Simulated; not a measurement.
Reactions of `[F][Al]([F])[SH]`.

Program: an electronic-structure code. Geometries: PBE0-D4/def2-TZVP. ΔE: electronic, gas phase. CCSD(T)/CBS adds triple-zeta CCSD(T) − MP2 to the extrapolated MP2 energy (def2 sets, frozen cores). This one scheme is used for every species, atoms too. Functionals use def2-TZVPP. No spin–orbit coupling; open shells (•) take unrestricted orbitals. Spin–orbit coupling would lower the free atoms: a little for Al, F, S. def2 core potentials past Kr. Bonds to Br, In are less sure, by a few kJ/mol each and by 10 to 20 or more in all where they break to atoms, as the def2 sets lack core-valence functions. Scalar relativity is left out up to krypton. One conformer a species, not always the lowest. Close contacts that the SMILES don't draw, and that count in the energies: O···B 1.68 Å in `BCO`.

```tsv
reaction	CCSD(T)/CBS(def2) (kJ/mol)
`[F][Al]([F])[SH]` + H₂O → `[OH][Al]([F])[SH]` + H–F	47
`[F][Al]([F])[SH]` → Al• + 2 F• + H• + S•	?
`[F][Al]([F])[SH]` + `BCO` → `BC[O][Al]([F])[SH]` + H–F	48
`[F][Al]([F])[SH]` + `O=C=[N][In]([F])[F]` → `O=C=[N][Al]([F])[F]` + `[F][In]([F])[SH]`	?
`[F][Al]([F])[SH]` + `BCOC` → `BC[O][Al]([F])[SH]` + fluoromethane	65
`[F][Al]([F])[SH]` + HBr → `[F][Al]([SH])[Br]` + H–F	18
`[F][Al]([F])[SH]` + NH₃ → `[NH2][Al]([F])[SH]` + H–F	87
`[F][Al]([F])[SH]` + silanol → `[F][Al]([SH])[O][SiH3]` + H–F	19
`[F][Al]([F])[SH]` + H–F → `[F][Al]([F])[F]` + H₂S	-62
`[F][Al]([F])[SH]` + CH₃OH → `C[O][Al]([F])[F]` + H₂S	?
```

Q: Fill in the missing values. (An estimate is asked.)

A: Computed: `[F][Al]([F])[SH]` → Al• + 2 F• + H• + S•: +1909.3 kJ/mol; `[F][Al]([F])[SH]` + `O=C=[N][In]([F])[F]` → `O=C=[N][Al]([F])[F]` + `[F][In]([F])[SH]`: -67.7 kJ/mol; `[F][Al]([F])[SH]` + CH₃OH → `C[O][Al]([F])[F]` + H₂S: -17.5 kJ/mol.

Largest T1 diagnostic: 0.018, for Al•.

Wall-clock times of runs on species here (2 to 11 atoms): PBE0-D4/def2-TZVPP single point (21 runs), 0.15 to 30 s each; PBE0-D4/def2-TZVP vibrational analysis (18 runs), 0.8 s to 2.5 min each. They ran on 2 to 4 threads of various AMD EPYC and Arm Neoverse processors (where recorded). Some hosts were shared, so the times are rough. The program was a development build.
